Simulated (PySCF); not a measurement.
Isomers of C7H8NP. Method: PySCF 2.14.0, density-fitted response routines, TDDFT CAM-B3LYP/def2-SVPD, vertical, gas phase, core orbitals frozen in the response. Geometries: GFN2-xTB; one conformer of each isolated species. Triplets are in the Tamm–Dancoff approximation.

A. `C=CPc1cccnc1`
B. `C#CCn1cpc(C)c1`
C. `C=Cc1ncpcc1C`
D. `c1(cccnc1)/P=C/C`

Lowest singlet levels (six at most, fewer where fewer were computed) with oscillator strengths:

1. 230 nm (f 0.131); 224 nm (f 0.020); 208 nm (f 0.017); 203 nm (f 0.014); 200 nm (f 0.035); 196 nm (f 0.069); T1 3.49 eV
2. 269 nm (f 0.005); 252 nm (f 0.017); 239 nm (f 0.032); 234 nm (f 0.168); 227 nm (f 0.048); 214 nm (f 0.018); T1 2.74 eV
3. 340 nm (f 0.004); 292 nm (f 0.325); 280 nm (f 0.000); 259 nm (f 0.123); 231 nm (f 0.010); 214 nm (f 0.122); T1 2.56 eV
4. 254 nm (f 0.009); 239 nm (f 0.004); 233 nm (f 0.079); 217 nm (f 0.071); 212 nm (f 0.111); 200 nm (f 0.171); T1 4.10 eV

Question: Match each spectrum to its molecule.

Answer: 1 = B, 2 = D, 3 = C, 4 = A.
- A: S1 at 4.88 eV, HOMO→LUMO (36%), HOMO-2→LUMO (29%), HOMO-1→LUMO (29%); Löwdin shares by element: HOMO phosphorus 42%, carbon 30% or more (atoms not listed hold the other 29%); LUMO carbon 50% or more, nitrogen 19% (atoms not listed hold the other 31%); HOMO -8.09 and LUMO 0.06 eV.
- B: S1 at 5.40 eV, HOMO→LUMO (89%); Löwdin shares by element: HOMO carbon 38% or more, phosphorus 35%, nitrogen 13%; LUMO carbon 29% or more, phosphorus 28%, nitrogen 12% (atoms not listed hold the other 31%); HOMO -7.46 and LUMO 0.72 eV.
- C: S1 at 3.65 eV, HOMO-1→LUMO (97%); Löwdin shares by element: HOMO carbon 40% or more, phosphorus 22% (atoms not listed hold the other 38%); LUMO carbon 40% or more, phosphorus 25% (atoms not listed hold the other 34%); HOMO -7.75 and LUMO -1.10 eV; point group Cs, 1 of its 6 listed states under f = 0.0005.
- D: S1 at 4.62 eV, HOMO-1→LUMO (82%); Löwdin shares by element: HOMO carbon 39% or more, phosphorus 30%, nitrogen 9% (atoms not listed hold the other 22%); LUMO carbon 41% or more, phosphorus 38% (atoms not listed hold the other 21%); HOMO -8.46 and LUMO -0.56 eV.

Time and hardware: 4 timed runs behind this (TDDFT CAM-B3LYP/def2-SVPD; inputs of 17 atoms) needed 48 s to 3.6 min of wall time each, on one thread of various AMD EPYC and Intel Xeon processors (where recorded). Some hosts were shared, so the times are rough.
